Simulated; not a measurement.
All-electron atom: Cm31+ in [Kr] 4d10 4f14 5s2 5p3.

Calculated with a radial shooting solver on a logarithmic mesh with Libxc functionals: scalar-relativistic Kohn-Sham, exchange-only LDA, spin-polarised, spherical densities, point nucleus; open shells are filled with parallel spins first (spin-orbit coupling, left out, can overturn this in heavy ions).

Energy parts (hartree):
| part | energy |
|---|---|
| total | -30777.9571 |
| kinetic | 37052.4340 |
| electron-nucleus | -76478.0036 |
| Hartree | 9098.2098 |
| exchange | -450.5974 |

Orbitals (lengths in bohr, moments of r in powers of bohr; <r^-3> diverges for s and p1/2; r(90%) holds 90 % of the orbital's charge):
| orbital | occ. | eigenvalue (hartree) | r(90%) | <1/r> | <r^-3> |
|---|---|---|---|---|---|
| 1s up | 1 | -4770.372 | 0.0238 | 133.3 | - |
| 1s down | 1 | -4770.327 | 0.0238 | 133.3 | - |
| 2s up | 1 | -933.9120 | 0.0840 | 31.41 | - |
| 2s down | 1 | -933.8851 | 0.0840 | 31.41 | - |
| 2p up | 3 | -769.1832 | 0.0829 | 25.51 | 57100 |
| 2p down | 3 | -769.1476 | 0.0829 | 25.51 | 57100 |
| 3s up | 1 | -263.2314 | 0.204 | 11.53 | - |
| 3s down | 1 | -263.2019 | 0.203 | 11.53 | - |
| 3p up | 3 | -217.9738 | 0.215 | 9.893 | 14130 |
| 3p down | 3 | -217.9421 | 0.215 | 9.893 | 14130 |
| 3d up | 5 | -181.5832 | 0.202 | 9.134 | 1509 |
| 3d down | 5 | -181.5529 | 0.202 | 9.134 | 1509 |
| 4s up | 1 | -91.92073 | 0.424 | 5.083 | - |
| 4s down | 1 | -91.87146 | 0.424 | 5.084 | - |
| 4p up | 3 | -77.02515 | 0.462 | 4.425 | 3882 |
| 4p down | 3 | -76.96889 | 0.461 | 4.427 | 3886 |
| 4d up | 5 | -63.08864 | 0.485 | 4.015 | 384.8 |
| 4d down | 5 | -63.02480 | 0.485 | 4.019 | 385.6 |
| 4f up | 7 | -48.74249 | 0.486 | 3.700 | 89.36 |
| 4f down | 7 | -48.67744 | 0.484 | 3.705 | 89.64 |
| 5s up | 1 | -42.96482 | 0.797 | 2.508 | - |
| 5s down | 1 | -42.67902 | 0.796 | 2.518 | - |
| 5p up | 3 | -37.55686 | 0.870 | 2.236 | 1243 |
| 5p down | 0 | -37.24298 | 0.869 | 2.241 | 1251 |

The highest occupied level is 5p up at -1022.0 eV. The density falls to 0.001 e/bohr^3 at r = 1.37 bohr.

The run behind this took 0.35 s of wall time on one thread (processor not recorded).
